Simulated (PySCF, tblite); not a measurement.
Compound: C3H10Ge2N2O.
SMILES with atom numbers: `[CH3:1][NH:2][GeH2:3][O:4][CH2:5][GeH2:6][C:7]#[N:8]` (hydrogens: H9, H10, H11 on C1; H12 on N2; H13, H14 on Ge3; H15, H16 on C5; H17, H18 on Ge6)

Cartesian coordinates in Å at the GFN2-xTB level; atoms count from 1:
```xyz
18
C3H10Ge2N2O angstrom
C     -3.0032    0.8464   -0.9072
N     -1.8611    0.5336   -0.0618
Ge    -1.1815   -1.1360    0.1422
O      0.3665   -0.9195    0.9388
C      1.3249    0.0446    0.5806
Ge     2.5133   -0.5464   -0.9014
C      3.8676    0.7873   -1.1516
N      4.6687    1.5938   -1.2899
H     -2.9633    0.2120   -1.7906
H     -2.9477    1.8895   -1.2243
H     -3.9636    0.6837   -0.4097
H     -1.8775    1.0936    0.7823
H     -1.0324   -1.6796   -1.2597
H     -1.7769   -2.1273    1.1049
H      0.8538    0.9941    0.2975
H      1.9439    0.2352    1.4667
H      1.8208   -0.6667   -2.2329
H      3.2390   -1.8319   -0.6250
```

Jobs on this species (18 atoms, 114 electrons) with PySCF (density fitting) and tblite. Hardware of each: Arm Neoverse N1, one thread, no GPU, shared host. Other jobs ran on the host; a repeat could differ by tens of per cent or more.

```tsv
level and settings	work	basis functions	SCF cycles	wall time
GFN2-xTB	L-BFGS relaxation	–	–	–
PBE0/pcSseg-1	shieldings, charges and field gradients	234	13	1.7 min
GFN2-xTB	Hessian by finite differences	–	–	–
```

Fill in the missing figures.
